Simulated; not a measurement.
A short molecular-dynamics run on C$_{4}$H$_{10}$FGa, SMILES `C[CH2][Ga]([F])[CH2]C`.

```yaml
crystal:
  periodic: [false, false, false]
  atoms:
    - {symbol: C, position_ang: [-1.300378, 2.140426, -1.567080]}
    - {symbol: C, position_ang: [-1.538207, 1.036985, -0.542410]}
    - {symbol: Ga, position_ang: [0.071459, 0.019951, -0.050193]}
    - {symbol: F, position_ang: [1.466388, 0.419384, -1.078627]}
    - {symbol: C, position_ang: [0.506113, -1.332627, 1.309602]}
    - {symbol: C, position_ang: [1.876660, -1.979295, 1.142670]}
    - {symbol: H, position_ang: [-0.864041, 1.747353, -2.487264]}
    - {symbol: H, position_ang: [-2.232698, 2.648919, -1.830154]}
    - {symbol: H, position_ang: [-0.608057, 2.896828, -1.191250]}
    - {symbol: H, position_ang: [-1.976867, 1.438891, 0.377472]}
    - {symbol: H, position_ang: [-2.270834, 0.311165, -0.914984]}
    - {symbol: H, position_ang: [-0.290109, -2.085018, 1.303081]}
    - {symbol: H, position_ang: [0.425054, -0.839084, 2.285444]}
    - {symbol: H, position_ang: [2.675543, -1.235374, 1.148519]}
    - {symbol: H, position_ang: [2.080856, -2.695160, 1.944429]}
    - {symbol: H, position_ang: [1.956222, -2.515841, 0.194744]}
basis:
  gaussian: {orbitals: "6-31G*"}
hamiltonian: {xc: {name: BLYP}, dispersion: d4}
md: {timestep: 0.5 fs, n_steps: 50, ensemble: nve, temperature: 500, initial_velocities: maxwell_boltzmann, seed: 496}
```

```sh
$ dft run in.yaml --threads 4 --pin off --events-out ev --progress --plain --max-ram 11315MiB
```

```json
{"step": "0", "time (fs)": "0.0", "potential energy (eV)": "-59399.3782", "kinetic (eV)": "0.9048", "T (K)": "500", "conserved (eV)": "-59398.4733"}
{"step": "1", "time (fs)": "0.5", "potential energy (eV)": "-59399.3412", "kinetic (eV)": "0.8683", "T (K)": "480", "conserved (eV)": "-59398.4728"}
{"step": "2", "time (fs)": "1.0", "potential energy (eV)": "-59399.2727", "kinetic (eV)": "0.8010", "T (K)": "443", "conserved (eV)": "-59398.4717"}
{"step": "3", "time (fs)": "1.5", "potential energy (eV)": "-59399.1907", "kinetic (eV)": "0.7204", "T (K)": "398", "conserved (eV)": "-59398.4703"}
{"step": "4", "time (fs)": "2.0", "potential energy (eV)": "-59399.1167", "kinetic (eV)": "0.6474", "T (K)": "358", "conserved (eV)": "-59398.4693"}
{"step": "5", "time (fs)": "2.5", "potential energy (eV)": "-59399.0658", "kinetic (eV)": "0.5966", "T (K)": "330", "conserved (eV)": "-59398.4692"}
{"step": "6", "time (fs)": "3.0", "potential energy (eV)": "-59399.0402", "kinetic (eV)": "0.5703", "T (K)": "315", "conserved (eV)": "-59398.4699"}
{"step": "7", "time (fs)": "3.5", "potential energy (eV)": "-59399.0298", "kinetic (eV)": "0.5590", "T (K)": "309", "conserved (eV)": "-59398.4708"}
{"step": "8", "time (fs)": "4.0", "potential energy (eV)": "-59399.0198", "kinetic (eV)": "0.5482", "T (K)": "303", "conserved (eV)": "-59398.4716"}
{"step": "9", "time (fs)": "4.5", "potential energy (eV)": "-59398.9982", "kinetic (eV)": "0.5265", "T (K)": "291", "conserved (eV)": "-59398.4718"}
{"step": "10", "time (fs)": "5.0", "potential energy (eV)": "-59398.9610", "kinetic (eV)": "0.4894", "T (K)": "270", "conserved (eV)": "-59398.4715"}
{"step": "11", "time (fs)": "5.5", "potential energy (eV)": "-59398.9110", "kinetic (eV)": "0.4400", "T (K)": "243", "conserved (eV)": "-59398.4710"}
{"step": "12", "time (fs)": "6.0", "potential energy (eV)": "-59398.8561", "kinetic (eV)": "0.3858", "T (K)": "213", "conserved (eV)": "-59398.4704"}
{"step": "13", "time (fs)": "6.5", "potential energy (eV)": "-59398.8056", "kinetic (eV)": "0.3358", "T (K)": "186", "conserved (eV)": "-59398.4698"}
{"step": "14", "time (fs)": "7.0", "potential energy (eV)": "-59398.7682", "kinetic (eV)": "0.2988", "T (K)": "165", "conserved (eV)": "-59398.4694"}
{"step": "15", "time (fs)": "7.5", "potential energy (eV)": "-59398.7503", "kinetic (eV)": "0.2811", "T (K)": "155", "conserved (eV)": "-59398.4692"}
{"step": "16", "time (fs)": "8.0", "potential energy (eV)": "-59398.7558", "kinetic (eV)": "0.2866", "T (K)": "158", "conserved (eV)": "-59398.4691"}
{"step": "17", "time (fs)": "8.5", "potential energy (eV)": "-59398.7850", "kinetic (eV)": "0.3157", "T (K)": "174", "conserved (eV)": "-59398.4694"}
{"step": "18", "time (fs)": "9.0", "potential energy (eV)": "-59398.8346", "kinetic (eV)": "0.3648", "T (K)": "202", "conserved (eV)": "-59398.4698"}
{"step": "19", "time (fs)": "9.5", "potential energy (eV)": "-59398.8967", "kinetic (eV)": "0.4261", "T (K)": "235", "conserved (eV)": "-59398.4706"}
{"step": "20", "time (fs)": "10.0", "potential energy (eV)": "-59398.9598", "kinetic (eV)": "0.4884", "T (K)": "270", "conserved (eV)": "-59398.4715"}
{"step": "21", "time (fs)": "10.5", "potential energy (eV)": "-59399.0104", "kinetic (eV)": "0.5381", "T (K)": "297", "conserved (eV)": "-59398.4723"}
{"step": "22", "time (fs)": "11.0", "potential energy (eV)": "-59399.0360", "kinetic (eV)": "0.5633", "T (K)": "311", "conserved (eV)": "-59398.4728"}
{"step": "23", "time (fs)": "11.5", "potential energy (eV)": "-59399.0303", "kinetic (eV)": "0.5577", "T (K)": "308", "conserved (eV)": "-59398.4727"}
{"step": "24", "time (fs)": "12.0", "potential energy (eV)": "-59398.9964", "kinetic (eV)": "0.5246", "T (K)": "290", "conserved (eV)": "-59398.4718"}
{"step": "25", "time (fs)": "12.5", "potential energy (eV)": "-59398.9481", "kinetic (eV)": "0.4775", "T (K)": "264", "conserved (eV)": "-59398.4705"}
{"step": "26", "time (fs)": "13.0", "potential energy (eV)": "-59398.9053", "kinetic (eV)": "0.4359", "T (K)": "241", "conserved (eV)": "-59398.4694"}
{"step": "27", "time (fs)": "13.5", "potential energy (eV)": "-59398.8854", "kinetic (eV)": "0.4163", "T (K)": "230", "conserved (eV)": "-59398.4691"}
{"step": "28", "time (fs)": "14.0", "potential energy (eV)": "-59398.8938", "kinetic (eV)": "0.4242", "T (K)": "234", "conserved (eV)": "-59398.4696"}
{"step": "29", "time (fs)": "14.5", "potential energy (eV)": "-59398.9223", "kinetic (eV)": "0.4516", "T (K)": "250", "conserved (eV)": "-59398.4707"}
{"step": "30", "time (fs)": "15.0", "potential energy (eV)": "-59398.9544", "kinetic (eV)": "0.4827", "T (K)": "267", "conserved (eV)": "-59398.4717"}
{"step": "31", "time (fs)": "15.5", "potential energy (eV)": "-59398.9745", "kinetic (eV)": "0.5023", "T (K)": "278", "conserved (eV)": "-59398.4721"}
{"step": "32", "time (fs)": "16.0", "potential energy (eV)": "-59398.9744", "kinetic (eV)": "0.5023", "T (K)": "278", "conserved (eV)": "-59398.4721"}
{"step": "33", "time (fs)": "16.5", "potential energy (eV)": "-59398.9545", "kinetic (eV)": "0.4830", "T (K)": "267", "conserved (eV)": "-59398.4716"}
{"step": "34", "time (fs)": "17.0", "potential energy (eV)": "-59398.9218", "kinetic (eV)": "0.4509", "T (K)": "249", "conserved (eV)": "-59398.4709"}
{"step": "35", "time (fs)": "17.5", "potential energy (eV)": "-59398.8862", "kinetic (eV)": "0.4160", "T (K)": "230", "conserved (eV)": "-59398.4702"}
{"step": "36", "time (fs)": "18.0", "potential energy (eV)": "-59398.8580", "kinetic (eV)": "0.3883", "T (K)": "215", "conserved (eV)": "-59398.4697"}
{"step": "37", "time (fs)": "18.5", "potential energy (eV)": "-59398.8454", "kinetic (eV)": "0.3761", "T (K)": "208", "conserved (eV)": "-59398.4694"}
{"step": "38", "time (fs)": "19.0", "potential energy (eV)": "-59398.8538", "kinetic (eV)": "0.3845", "T (K)": "212", "conserved (eV)": "-59398.4693"}
{"step": "39", "time (fs)": "19.5", "potential energy (eV)": "-59398.8845", "kinetic (eV)": "0.4150", "T (K)": "229", "conserved (eV)": "-59398.4695"}
{"step": "40", "time (fs)": "20.0", "potential energy (eV)": "-59398.9342", "kinetic (eV)": "0.4643", "T (K)": "257", "conserved (eV)": "-59398.4700"}
{"step": "41", "time (fs)": "20.5", "potential energy (eV)": "-59398.9954", "kinetic (eV)": "0.5247", "T (K)": "290", "conserved (eV)": "-59398.4707"}
{"step": "42", "time (fs)": "21.0", "potential energy (eV)": "-59399.0564", "kinetic (eV)": "0.5849", "T (K)": "323", "conserved (eV)": "-59398.4716"}
{"step": "43", "time (fs)": "21.5", "potential energy (eV)": "-59399.1040", "kinetic (eV)": "0.6316", "T (K)": "349", "conserved (eV)": "-59398.4724"}
{"step": "44", "time (fs)": "22.0", "potential energy (eV)": "-59399.1258", "kinetic (eV)": "0.6529", "T (K)": "361", "conserved (eV)": "-59398.4729"}
{"step": "45", "time (fs)": "22.5", "potential energy (eV)": "-59399.1153", "kinetic (eV)": "0.6426", "T (K)": "355", "conserved (eV)": "-59398.4728"}
{"step": "46", "time (fs)": "23.0", "potential energy (eV)": "-59399.0753", "kinetic (eV)": "0.6033", "T (K)": "333", "conserved (eV)": "-59398.4720"}
{"step": "47", "time (fs)": "23.5", "potential energy (eV)": "-59399.0188", "kinetic (eV)": "0.5480", "T (K)": "303", "conserved (eV)": "-59398.4707"}
{"step": "48", "time (fs)": "24.0", "potential energy (eV)": "-59398.9653", "kinetic (eV)": "0.4957", "T (K)": "274", "conserved (eV)": "-59398.4696"}
{"step": "49", "time (fs)": "24.5", "potential energy (eV)": "-59398.9324", "kinetic (eV)": "0.4632", "T (K)": "256", "conserved (eV)": "-59398.4691"}
{"step": "50", "time (fs)": "25.0", "potential energy (eV)": "-59398.9268", "kinetic (eV)": "0.4572", "T (K)": "253", "conserved (eV)": "-59398.4696"}
```

Velocities are drawn at the set temperature; a run this short doesn't reach equilibrium.

Frames (Å, forces in eV/Å):

```xyz
16
time=0.0 fs
C    -1.300    2.140   -1.567    0.063    0.110   -0.116
C    -1.538    1.037   -0.542   -0.164   -0.036    0.070
Ga    0.071    0.020   -0.050   -0.159   -0.044    0.118
F     1.466    0.419   -1.079    0.407    0.116   -0.300
C     0.506   -1.333    1.310   -0.111   -0.046    0.135
C     1.877   -1.979    1.143    0.156   -0.046   -0.048
H    -0.864    1.747   -2.487    0.117   -0.125   -0.317
H    -2.233    2.649   -1.830   -0.307    0.182   -0.101
H    -0.608    2.897   -1.191    0.217    0.261    0.133
H    -1.977    1.439    0.377   -0.105    0.118    0.310
H    -2.271    0.311   -0.915   -0.200   -0.254   -0.118
H    -0.290   -2.085    1.303   -0.264   -0.223   -0.036
H     0.425   -0.839    2.285   -0.027    0.190    0.285
H     2.676   -1.235    1.149    0.271    0.234    0.029
H     2.081   -2.695    1.944    0.085   -0.245    0.265
H     1.956   -2.516    0.195    0.019   -0.193   -0.308
16
time=2.5 fs
C    -1.294    2.127   -1.565    0.689    1.176    2.169
C    -1.539    1.016   -0.540    0.371    0.888    0.356
Ga    0.078    0.019   -0.047   -0.391   -0.176   -0.070
F     1.458    0.428   -1.091    0.423    0.132   -0.254
C     0.495   -1.346    1.295   -0.365    1.235    0.782
C     1.859   -1.955    1.130    1.066   -0.510    0.616
H    -0.871    1.851   -2.465    1.090   -1.342   -2.273
H    -2.205    2.614   -1.825   -1.181    0.853   -0.115
H    -0.555    2.895   -1.185   -0.722   -0.374    0.015
H    -1.952    1.467    0.378    0.051    0.016    0.189
H    -2.306    0.337   -0.858   -0.658   -0.822   -0.472
H    -0.307   -2.071    1.360   -0.447   -0.641   -0.297
H     0.387   -0.810    2.273    0.283   -0.072   -0.239
H     2.715   -1.240    1.254   -0.564   -0.174   -0.659
H     2.027   -2.651    1.950    0.094   -0.565    0.476
H     1.934   -2.577    0.224    0.259    0.378   -0.225
16
time=5.0 fs
C    -1.285    2.120   -1.554    0.494    0.930   -0.986
C    -1.539    0.998   -0.536   -0.573    0.596    0.224
Ga    0.085    0.019   -0.044   -0.566   -0.267   -0.306
F     1.450    0.437   -1.104    0.409    0.124   -0.175
C     0.482   -1.354    1.285   -1.248    1.166    0.963
C     1.846   -1.933    1.121    1.391   -1.871    1.584
H    -0.828    1.885   -2.549   -0.248   -0.727    0.509
H    -2.235    2.623   -1.825    0.147    0.226    0.256
H    -0.541    2.874   -1.176   -0.712   -0.249    0.150
H    -1.925    1.496    0.388    0.171   -0.239   -0.132
H    -2.372    0.321   -0.825    0.362   -0.005   -0.144
H    -0.345   -2.090    1.400    0.316   -0.058   -0.503
H     0.365   -0.784    2.249    0.397   -0.183   -0.288
H     2.723   -1.253    1.323   -0.752   -0.119   -1.018
H     1.978   -2.637    1.980    0.063   -0.154   -0.168
H     1.927   -2.616    0.241    0.348    0.830    0.035
16
time=7.5 fs
C    -1.273    2.117   -1.548   -0.727    0.139   -2.739
C    -1.541    0.984   -0.531   -1.012    0.419   -0.082
Ga    0.091    0.018   -0.041   -0.703   -0.280   -0.587
F     1.444    0.447   -1.118    0.375    0.099   -0.081
C     0.463   -1.356    1.279   -1.215    0.641    0.521
C     1.839   -1.920    1.120    0.449   -2.756    2.112
H    -0.794    1.875   -2.612   -0.930   -0.261    1.983
H    -2.260    2.646   -1.810    1.102   -0.330    0.360
H    -0.565    2.842   -1.157    0.115    0.461    0.430
H    -1.888    1.511    0.393    0.060   -0.317   -0.119
H    -2.419    0.302   -0.802    1.039    0.528    0.055
H    -0.367   -2.113    1.410    0.668    0.358   -0.547
H     0.365   -0.768    2.211    0.262   -0.020    0.240
H     2.692   -1.270    1.333    0.010    0.543   -0.814
H     1.934   -2.633    2.002    0.191    0.106   -0.554
H     1.939   -2.608    0.257    0.314    0.669   -0.177
16
time=10.0 fs
C    -1.265    2.114   -1.554   -0.873   -0.284   -1.325
C    -1.548    0.972   -0.527   -0.119    0.878   -0.283
Ga    0.096    0.017   -0.039   -0.819   -0.184   -0.874
F     1.439    0.457   -1.131    0.323    0.063    0.013
C     0.438   -1.355    1.275    0.014    0.591    0.053
C     1.835   -1.921    1.128   -0.444   -2.170    1.812
H    -0.811    1.846   -2.568   -0.478   -0.195    1.123
H    -2.226    2.653   -1.777    0.489   -0.137    0.042
H    -0.585    2.833   -1.115    0.396    0.471    0.273
H    -1.849    1.508    0.391   -0.174   -0.161    0.203
H    -2.410    0.311   -0.777    0.454    0.108   -0.114
H    -0.353   -2.119    1.389    0.085    0.065   -0.336
H     0.380   -0.754    2.187    0.018    0.058    0.626
H     2.660   -1.255    1.295    0.510    0.903   -0.380
H     1.902   -2.624    1.993    0.445   -0.126   -0.205
H     1.970   -2.562    0.261    0.174    0.120   -0.630
16
time=12.5 fs
C    -1.261    2.111   -1.565   -0.359    0.362    2.978
C    -1.555    0.965   -0.524    1.230    1.711   -0.073
Ga    0.101    0.016   -0.037   -0.870    0.002   -1.136
F     1.435    0.467   -1.145    0.250    0.015    0.107
C     0.413   -1.351    1.272    1.405    0.915    0.350
C     1.830   -1.932    1.146    0.159   -0.274    0.310
H    -0.851    1.803   -2.469    0.990   -0.773   -1.930
H    -2.168    2.654   -1.742   -0.988    0.542   -0.438
H    -0.586    2.848   -1.060   -0.051   -0.373   -0.483
H    -1.819    1.496    0.401   -0.328   -0.060    0.330
H    -2.378    0.323   -0.760   -0.736   -0.745   -0.420
H    -0.335   -2.122    1.348   -0.685   -0.396   -0.057
H     0.397   -0.738    2.196   -0.238   -0.304    0.266
H     2.652   -1.193    1.235   -0.321   -0.005    0.006
H     1.896   -2.625    1.975    0.670   -0.585    0.492
H     2.011   -2.507    0.232   -0.129   -0.031   -0.303
16
time=15.0 fs
C    -1.259    2.109   -1.564   -0.136    0.177    2.490
C    -1.557    0.966   -0.521    0.755    1.359    0.152
Ga    0.105    0.014   -0.037   -0.824    0.231   -1.345
F     1.432    0.477   -1.159    0.170   -0.047    0.201
C     0.395   -1.343    1.271    1.572    0.017    0.926
C     1.825   -1.944    1.165    0.692    0.656   -0.994
H    -0.842    1.720   -2.462    0.568   -0.106   -1.075
H    -2.159    2.683   -1.731   -0.728    0.253   -0.564
H    -0.586    2.844   -1.032   -0.020   -0.583   -0.803
H    -1.809    1.478    0.429   -0.355   -0.160    0.034
H    -2.380    0.298   -0.765   -0.295   -0.310   -0.235
H    -0.353   -2.143    1.303   -0.356    0.160    0.073
H     0.399   -0.740    2.221   -0.445   -0.583   -0.149
H     2.626   -1.131    1.175   -0.759   -0.790    0.495
H     1.930   -2.657    1.981    0.629   -0.270    0.257
H     2.044   -2.453    0.188   -0.470   -0.005    0.537
16
time=17.5 fs
C    -1.258    2.108   -1.551   -0.735   -0.821   -0.670
C    -1.555    0.973   -0.517   -0.400    0.337    0.201
Ga    0.109    0.013   -0.037   -0.723    0.440   -1.441
F     1.430    0.487   -1.172    0.093   -0.117    0.288
C     0.385   -1.334    1.275    1.156   -1.381    1.001
C     1.823   -1.954    1.179    0.322    0.289   -0.870
H    -0.803    1.633   -2.515   -0.674    1.210    1.336
H    -2.188    2.724   -1.751    0.621   -0.660   -0.301
H    -0.585    2.810   -1.047    0.553    0.080   -0.394
H    -1.819    1.452    0.458   -0.313   -0.193   -0.282
H    -2.397    0.257   -0.784    0.750    0.630    0.121
H    -0.390   -2.153    1.262    0.267    0.817    0.125
H     0.376   -0.775    2.239   -0.492   -0.388   -0.040
H     2.560   -1.111    1.144   -0.119   -0.503    0.815
H     1.999   -2.702    2.000    0.242    0.559   -0.550
H     2.050   -2.401    0.171   -0.547   -0.299    0.662
16
time=20.0 fs
C    -1.260    2.103   -1.540   -0.927   -0.939   -1.423
C    -1.555    0.982   -0.512   -0.484   -0.079    0.289
Ga    0.111    0.013   -0.039   -0.594    0.591   -1.347
F     1.427    0.496   -1.184    0.017   -0.180    0.352
C     0.381   -1.333    1.283    1.067   -1.806    0.731
C     1.822   -1.963    1.190   -0.603   -0.095   -0.230
H    -0.798    1.612   -2.499   -0.781    1.164    1.344
H    -2.187    2.729   -1.790    0.876   -0.778   -0.007
H    -0.553    2.780   -1.087    0.688    0.515   -0.032
H    -1.848    1.415    0.473   -0.247   -0.013   -0.271
H    -2.375    0.249   -0.797    0.696    0.628    0.098
H    -0.415   -2.120    1.228    0.215    0.513    0.074
H     0.324   -0.832    2.257   -0.366    0.032    0.316
H     2.490   -1.117    1.160    0.928    0.453    0.758
H     2.082   -2.718    1.989   -0.185    0.677   -0.578
H     2.025   -2.367    0.190   -0.299   -0.683   -0.075
16
time=22.5 fs
C    -1.267    2.093   -1.536    0.190    0.398    0.817
C    -1.557    0.991   -0.506    0.417    0.301    0.521
Ga    0.113    0.013   -0.042   -0.426    0.676   -1.063
F     1.425    0.505   -1.194   -0.061   -0.231    0.385
C     0.382   -1.340    1.295    1.206   -1.042    0.929
C     1.819   -1.971    1.199   -0.630    0.935   -0.305
H    -0.834    1.654   -2.414    0.284   -0.294   -0.929
H    -2.139    2.693   -1.831   -0.207    0.060    0.046
H    -0.487    2.775   -1.131   -0.304    0.009   -0.152
H    -1.892    1.378    0.472   -0.183    0.250   -0.018
H    -2.316    0.273   -0.806   -0.354   -0.342   -0.325
H    -0.430   -2.060    1.197   -0.335   -0.426   -0.109
H     0.251   -0.888    2.290   -0.082    0.179    0.127
H     2.469   -1.102    1.220    0.815    0.208    0.330
H     2.156   -2.697    1.949   -0.351   -0.098    0.261
H     1.982   -2.372    0.206    0.021   -0.585   -0.514
16
time=25.0 fs
C    -1.272    2.086   -1.527    1.222    1.110    1.909
C    -1.557    1.002   -0.498    0.622    0.273    0.606
Ga    0.115    0.013   -0.046   -0.236    0.680   -0.666
F     1.423    0.513   -1.204   -0.126   -0.276    0.400
C     0.388   -1.352    1.312    0.444   -0.464    1.207
C     1.813   -1.975    1.206    0.206    1.720   -0.806
H    -0.854    1.679   -2.382    0.934   -1.291   -2.181
H    -2.104    2.660   -1.869   -1.169    0.805    0.021
H    -0.436    2.772   -1.183   -0.945   -0.230   -0.039
H    -1.946    1.355    0.469   -0.087    0.345    0.055
H    -2.276    0.280   -0.834   -0.725   -0.735   -0.479
H    -0.461   -2.022    1.161   -0.134   -0.683   -0.191
H     0.173   -0.935    2.330    0.297    0.093   -0.400
H     2.493   -1.079    1.298   -0.032   -0.761   -0.311
H     2.209   -2.682    1.922   -0.471   -0.650    0.760
H     1.940   -2.409    0.197    0.202    0.064    0.115
```

Hardware: 4 threads of an Arm Neoverse V2 on a shared host. Wall time 100 s, peak host memory 0.74 GiB.
